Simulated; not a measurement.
Series: Si29H36 with surface Si-H replaced by Si-OH. Gas-phase values, no solvent. Each species was relaxed from one start; no search for lower structures was made at this level.

These are PBE0-D3(BJ)/def2-SVP // PBE-D3(BJ)/def2-SVP values and carry that method's errors. All candidates: neutral, multiplicity 1.

The HOMO comes out as -6.99 eV, the LUMO comes out as -1.90 eV and the HOMO–LUMO gap is 5.09 eV.

Problem. Identify which member has these values.
A. Si29H27(OH)9 nanodot, groups spread as far apart as possible
B. Si29H32(OH)4 nanodot, groups spread as far apart as possible
C. Si29H36 nanodot
D. Si29H30(OH)6 nanodot, groups spread as far apart as possible

Solution. B, Si29H32(OH)4 nanodot, groups spread as far apart as possible. The others give Si29H27(OH)9 nanodot, groups spread as far apart as possible: -6.63 eV, -2.28 eV, 4.35 eV; Si29H30(OH)6 nanodot, groups spread as far apart as possible: -6.80 eV, -2.07 eV, 4.73 eV; Si29H36 nanodot: -7.17 eV, -1.82 eV, 5.35 eV
